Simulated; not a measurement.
Problem. Ionisation of the californium ion Cf62+, [Kr], to [Ar] 3d10 4s2 4p5 as the strength of local exchange is varied. Calculated with a radial shooting solver on a logarithmic mesh with Libxc functionals: scalar-relativistic Kohn-Sham, Slater X-alpha exchange (alpha = 2/3 is LDA exchange), no correlation, spin-unpolarised, spherical densities, finite nucleus; Fermi nuclear charge, rms radius 5.84 fm (estimated from 0.836 A^(1/3) + 0.57 fm).

| alpha | E(Cf62+) (hartree) | exchange (hartree) | IE (eV) | -e of the level emptied (eV) | <r> of it (bohr) |
|---|---|---|---|---|---|
| 0.604 | -29648.1541 | -322.1374 | 4430.7 | 4392.7 (4p) | 0.2791 |
| 0.657 | -29676.7947 | -350.6565 | 4440.0 | 4402.0 (4p) | 0.2788 |
| 0.667 | -29682.2010 | -356.0420 | 4441.8 | 4403.8 (4p) | 0.2787 |
| 0.687 | -29693.0157 | -366.8174 | 4445.3 | 4407.3 (4p) | 0.2786 |
| 0.793 | -29750.3832 | -424.0238 | 4463.9 | 4426.1 (4p) | 0.2780 |
| 0.993 | -29858.8516 | -532.4046 | 4499.0 | 4461.6 (4p) | 0.2768 |
| ? | -29715.7362 | -389.4646 | 4452.6 | 4414.8 (4p) | 0.2783 |

Which alpha was used in the last row?

Solution. alpha = 0.729. NIST Atomic Spectra Database: 4329 +/- 15 eV (theoretical). The central value is not met in this range of alpha. Spin polarisation and multiplet splitting are left out, so open shells lie too high by an amount that depends on their filling. Spin-orbit splitting is averaged out at the scalar-relativistic level.

Beside tabulated values, note that spin-unpolarised runs miss the spin-polarisation part of the exchange energy of open shells, and scalar-relativistic runs lack spin-orbit coupling.

Time and hardware: 14 timed runs behind this took 0.09 to 0.1 s of wall time each (median 0.09 s), on one thread (processor not recorded).
